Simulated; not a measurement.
Reactions of CH6ClFSi2 (`C[SiH](Cl)[SiH2]F`).

Isolated molecules relaxed with PBE0-D4/def2-TZVP; ΔE leaves out vibrations. CBS: MP2 limit from def2 TZ/QZ plus the TZ coupled-cluster correction, frozen cores. This one scheme is used for every species, atoms too. For atomizations the MP2-based limit and the directly extrapolated one differ by several kJ/mol either way, and by 10 to 25 for some Ge, Se and Sn compounds, so smaller differences from it don't rank the levels. No spin–orbit coupling; open shells (•) take unrestricted orbitals. Spin–orbit coupling would lower the free atoms: a little for C, Cl, F, Si. Bonds to Br are less sure, by a few kJ/mol each and by 10 to 20 or more in all where they break to atoms, as the def2 sets lack core-valence functions. Scalar relativity is left out up to krypton. Each species was taken in one conformer, which may not be the lowest. Close contacts that the SMILES don't draw, and that count in the energies: Al···Cl 2.52 Å in `C[SiH](Cl)[SiH2][AlH2]`.

(1) Order these by ΔE at CCSD(T)/CBS, lowest first. (Best estimate.)
A. `C[SiH](Cl)[SiH2]F` + HCl → `F[SiH2][SiH](Cl)Cl` + CH₄
B. `C[SiH](Cl)[SiH2]F` + `CCSC` → `CC[SiH2]F` + `CS[SiH](C)Cl`
C. `C[SiH](Cl)[SiH2]F` + `F[SiH](F)S` → `F[SiH2]S[SiH](F)F` + `C[SiH2]Cl`
D. `C[SiH](Cl)[SiH2]F` + `O=C[SiH2]Br` → `C[SiH](Cl)Br` + `O=C[SiH2][SiH2]F`
E. `C[SiH](Cl)[SiH2]F` → C• + Cl• + F• + 6 H• + 2 Si•
F. `C[SiH](Cl)[SiH2]F` → `C[SiH2]Cl` + `F[SiH]`
G. `C[SiH](Cl)[SiH2]F` + `[CH3][AlH2]` → `C[SiH](Cl)[SiH2][AlH2]` + fluoromethane
H. `C[SiH](Cl)[SiH2]F` + `ClB1C=C1` → `F[SiH2][SiH](Cl)Cl` + `CB1C=C1`

Largest T1 diagnostic: 0.015, for `F[SiH]`.

## Answers

(1) B (-1.23 eV), A (-0.98 eV), C (-0.84 eV), H (-0.24 eV), D (-0.13 eV), G (+1.82 eV), F (+1.99 eV), E (+39.59 eV).

Wall times of runs on species here (2 to 13 atoms): PBE0-D4/def2-TZVP relaxation (19 runs), 0.65 to 59 s each on 2 to 4 threads, plus one NVIDIA H100 GPU for one of the runs; PBE0-D4/def2-TZVP vibrational analysis (17 runs), 1.5 s to 3.8 min each on 2 to 4 threads, plus one NVIDIA H100 GPU for one of the runs. They ran on various AMD EPYC, Arm Neoverse and Intel Xeon processors (where recorded). Some hosts and some GPUs were shared, so the times are rough. The program was a development build.
